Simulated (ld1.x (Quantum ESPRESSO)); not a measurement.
# An all-electron radial function and its pseudo partner (lawrencium)

Columns: radius, all-electron u(r) and pseudo u(r) of the 5f shell (level -16.85 eV) of lawrencium in the configuration [Xe] 4f14 5d10 5f14 6s2 6p6 6d0 7s2 7p0.5; PBE, scalar-relativistic, ultrasoft scheme, ld1.x (Quantum ESPRESSO) 7.5.

```json
{"r (bohr)": "0.128", "all-electron": "0.4396", "pseudo": "-0.0006"}
{"r (bohr)": "0.255", "all-electron": "0.4621", "pseudo": "-0.0082"}
{"r (bohr)": "0.382", "all-electron": "-0.1728", "pseudo": "-0.0374"}
{"r (bohr)": "0.510", "all-electron": "-0.7376", "pseudo": "-0.1028"}
{"r (bohr)": "0.638", "all-electron": "-1.0246", "pseudo": "-0.2086"}
{"r (bohr)": "0.765", "all-electron": "-1.0951", "pseudo": "-0.3422"}
{"r (bohr)": "0.893", "all-electron": "-1.0474", "pseudo": "-0.4804"}
{"r (bohr)": "1.020", "all-electron": "-0.9487", "pseudo": "-0.5904"}
{"r (bohr)": "1.148", "all-electron": "-0.8337", "pseudo": "-0.6501"}
{"r (bohr)": "1.275", "all-electron": "-0.7218", "pseudo": "-0.6502"}
{"r (bohr)": "1.402", "all-electron": "-0.6193", "pseudo": "-0.6018"}
{"r (bohr)": "1.530", "all-electron": "-0.5282", "pseudo": "-0.5268"}
{"r (bohr)": "1.658", "all-electron": "-0.4494", "pseudo": "-0.4495"}
{"r (bohr)": "1.785", "all-electron": "-0.3825", "pseudo": "-0.3825"}
{"r (bohr)": "1.912", "all-electron": "-0.3256", "pseudo": "-0.3256"}
{"r (bohr)": "2.040", "all-electron": "-0.2769", "pseudo": "-0.2769"}
{"r (bohr)": "2.168", "all-electron": "-0.2358", "pseudo": "-0.2358"}
{"r (bohr)": "2.295", "all-electron": "-0.2013", "pseudo": "-0.2013"}
{"r (bohr)": "2.422", "all-electron": "-0.1721", "pseudo": "-0.1721"}
{"r (bohr)": "2.550", "all-electron": "-0.1472", "pseudo": "-0.1472"}
{"r (bohr)": "2.678", "all-electron": "-0.1260", "pseudo": "-0.1260"}
{"r (bohr)": "2.805", "all-electron": "-0.1082", "pseudo": "-0.1082"}
{"r (bohr)": "2.932", "all-electron": "-0.0931", "pseudo": "-0.0931"}
{"r (bohr)": "3.060", "all-electron": "-0.0801", "pseudo": "-0.0801"}
{"r (bohr)": "3.188", "all-electron": "-0.0689", "pseudo": "-0.0689"}
{"r (bohr)": "3.315", "all-electron": "-0.0595", "pseudo": "-0.0595"}
```

(1) How many radial nodes do the two functions have?

(2) At about which radius was the pseudo-wave matched?

(3) Where does each function peak?

(4) Is the pseudo-wave norm-conserving?

Answers

(1) The all-electron 5f function has n − l − 1 = 1; the pseudo-wave has 0, since the states of the same l below it are removed with the core.

(2) 1.70 bohr, where the columns begin to agree (steps of 0.13 bohr).

(3) Outermost all-electron maximum near 0.77 bohr, pseudo maximum near 1.27 bohr (to the table’s step).

(4) No, it belongs to an ultrasoft set: the norm inside the radius is not constrained, and the difference is carried by the augmentation charge.

Timing: the run behind this took 2 s (wall time) on one thread (processor not recorded).
